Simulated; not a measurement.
One change: `C=CN[SiH3]` becomes `C=C[NH][GeH2][F]`.

PBE0-D4/def2-TZVP geometries, multiplicity 1. Each molecule was computed in one conformer, which needn't be the lowest.

Scalar relativity is left out up to krypton.

```tsv
property	`C=CN[SiH3]`
size of the dipole moment (PBE/def2-TZVPP) / D	0.80
size of the dipole moment (B3LYP/def2-TZVPP) / D	0.78
LUMO energy (PBE/def2-TZVPP) / eV	-0.54
HOMO–LUMO gap (PBE0/def2-TZVPP) / eV	6.47
HOMO energy (PBE/def2-TZVPP) / eV	-5.05
LUMO energy (B3LYP/def2-TZVPP) / eV	0.09
```

Q: What does the change do to each property? (Estimate.)

A: the program gave:
```json
{"property": "size of the dipole moment (PBE/def2-TZVPP) / D", "`C=C[NH][GeH2][F]`": "1.93", "shift": "1.13"}
{"property": "size of the dipole moment (B3LYP/def2-TZVPP) / D", "`C=C[NH][GeH2][F]`": "2.04", "shift": "1.26"}
{"property": "LUMO energy (PBE/def2-TZVPP) / eV", "`C=C[NH][GeH2][F]`": "-0.63", "shift": "-0.09"}
{"property": "HOMO–LUMO gap (PBE0/def2-TZVPP) / eV", "`C=C[NH][GeH2][F]`": "6.64", "shift": "0.17"}
{"property": "HOMO energy (PBE/def2-TZVPP) / eV", "`C=C[NH][GeH2][F]`": "-5.23", "shift": "-0.18"}
{"property": "LUMO energy (B3LYP/def2-TZVPP) / eV", "`C=C[NH][GeH2][F]`": "0.05", "shift": "-0.04"}
```

Dipoles are sizes alone; their direction can turn.

B3LYP here is the variant with VWN-RPA as its local correlation; programs differ in this.

Positive LUMOs are unbound, so they and the gaps depend on the basis.

Wall times of runs on species here (11 atoms): PBE0-D4/def2-TZVPP single point (2 runs), 3.6 to 3.7 s each on 2 to 4 threads; PBE0-D4/def2-TZVP relaxation (2 runs), 6 to 32 s each on 2 to 4 threads, plus one NVIDIA H100 GPU for one of the runs; PBE0-D4/def2-TZVP vibrational analysis, 86 s on one NVIDIA H100 GPU, with 2 threads. They ran on AMD EPYC 7R13 or Arm Neoverse V1. The hosts and some GPUs were shared, and the program was a development build.
